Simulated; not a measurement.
An input meant for SnHBr3 (charge 0, singlet).

```yaml
crystal:
  periodic: [false, false, false]
  atoms:
    - {symbol: Sn, position_ang: [0.000638, -0.001496, 0.185150]}
    - {symbol: H, position_ang: [0.007468, -0.015202, 1.888264]}
    - {symbol: Br, position_ang: [2.309530, 0.010492, -0.700254]}
    - {symbol: Br, position_ang: [-1.163014, 2.005698, -0.670429]}
    - {symbol: Br, position_ang: [-1.154612, -1.999491, -0.702731]}
basis:
  gaussian: {orbitals: ANO-RCC-VTZP, final_grid: {core_spheres: 8, valence_spheres: 7, degree: 23}}
total_charge: -2
hamiltonian: {xc: {name: r2SCAN50}, dispersion: d3bjatm}
scf: {omitted_lower_state_checks: [starts]}
```

```sh
$ dft run in.yaml --threads 4 --pin off --events-out ev --progress --plain --max-ram 3916MiB
```

Output, abridged:

```
Functional definition: r2SCAN50
1553 factors; integrals over basis functions are off by at most 1.0e-3 eV
mean field evaluation 1: about -380840.9230 eV, gradient 3.4e1 eV
mean field evaluation 2: about -380839.7314 eV, gradient 4.8e1 eV
mean field evaluation 4: about -380844.3464 eV, gradient 1.8e0 eV
mean field evaluation 8: about -380844.4187 eV, gradient 3.1e-1 eV
mean field evaluation 16: about -380844.4208 eV, gradient 1.9e-3 eV
mean field -380844.42075077 eV, -13995.7743169709 hartree, gradient 1.5e-5 eV, S^2 0.000000; 0 other end points of the search recorded, 0 dependent functions left out
reference -380844.42076119 eV, -13995.7743173535 hartree; 79, 79 occupied and 132, 132 virtual orbitals, 1553 factors
Total energy: -380844.50725119 eV, -13995.7774958026 hartree
Relativity: scalar
Checks for a lower state left out: starts
```

In this input the charge is far from what the species holds (-2 typed, 0 meant). Self-consistency was reached. The result belongs to that input, not to the species as meant.

DK, ANO-RCC and x2c sets are all-electron and run with scalar relativity unless a key says otherwise. A multiply charged anion in the gas phase is held together partly by the finite basis. The highest occupied level of an anion often lies above zero with these methods, and sets without diffuse functions describe the outer electron poorly.

Timing: the calculation behind this (5 atoms in its input) took 19 s of wall time on 4 threads of Arm Neoverse V2. The host was shared, so the time is rough. The program was a development build.
